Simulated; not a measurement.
Harmonic frequencies (cm⁻¹) at PBE0-D4/def2-TZVP from the program: 22, 44, 82, 141, 170, 381, 472, 597, 700, 728, 736, 744, 775, 906, 950, 954, 959, 993, 1120, 1128, 1221, 1520, 1772, 2219, 2227, 2236, 2238, 2257, 2986, 3071.

Each molecule was computed in one conformer, which needn't be the lowest.

Question: Which molecule is it?
A. `C=N[SiH2]O[SiH3]`
B. `N[SiH2]C1O[SiH2]1`
C. `N[C@H]1O[Si@@H]1[SiH3]`
D. `C=N[SiH2][SiH2]O`

Answer: A.

Wall times of runs on species here: PBE0-D4/def2-TZVP vibrational analysis (4 runs), 1.8 to 10 min each. They ran on 4 threads of Arm Neoverse V1 (where recorded). Some shared hosts; development build.
